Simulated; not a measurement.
The protactinium ion Pa+ inside a hard spherical wall (all orbitals vanish at R), configuration held at [Rn] 5f2 7s2 and not refilled when levels cross. Method: scalar-relativistic Kohn-Sham, PBEsol, spin-polarised, spherical densities, point nucleus; open shells are filled with parallel spins first (spin-orbit coupling, left out, can overturn this in heavy ions); computed with a radial shooting solver on a logarithmic mesh with Libxc functionals. Eigenvalues in eV for spin up, with the zero of energy where the potential of the charges vanishes at infinity; a dash marks a level that is unbound or too diffuse for the functional's potential to be trusted. A positive occupied level is held by the wall or, in an anion where self-interaction has pushed it up, behind a barrier. The pressure on the wall is -dE/dV.

| R (bohr) | E (hartree) | kinetic (hartree) | e(6s) | e(6p) | e(5f) | e(7s) | e(6d, empty) | e(7p, empty) | pressure (GPa) |
|---|---|---|---|---|---|---|---|---|---|
| free | -27199.0359 | 31882.029 | -53.534 | -29.998 | -9.997 | -9.886 | -8.867 | -5.733 | 0 |
| 12 | -27199.0359 | 31882.029 | -53.532 | -29.996 | -9.995 | -9.885 | -8.865 | -5.721 | 0.000587 |
| 10 | -27199.0355 | 31882.035 | -53.509 | -29.973 | -9.972 | -9.865 | -8.846 | -5.640 | 0.0141 |
| 8 | -27199.0296 | 31882.093 | -53.311 | -29.783 | -9.779 | -9.676 | -8.675 | -5.122 | 0.298 |
| 7 | -27199.0136 | 31882.216 | -52.964 | -29.453 | -9.438 | -9.278 | -8.359 | -4.239 | 1.32 |
| 6 | -27198.9605 | 31882.545 | -52.210 | -28.750 | -8.693 | -8.193 | -7.606 | -2.119 | 5.91 |
| 4 | -27198.0869 | 31886.782 | -46.808 | -23.690 | -2.934 | 4.608 | -0.427 | 17.972 | 196 |
| 3 | -27194.5620 | 31901.723 | -35.321 | -10.886 | 10.322 | 42.228 | 19.174 | 67.244 | 1990 |
| 2 | -27167.9082 | 31996.883 | 21.621 | 62.603 | 63.714 | 231.18 | 121.85 | 286.86 | 41000 |

Run times: 9 timed runs behind this took 0.37 to 0.44 s of wall time each (median 0.41 s), on one thread (processor not recorded).
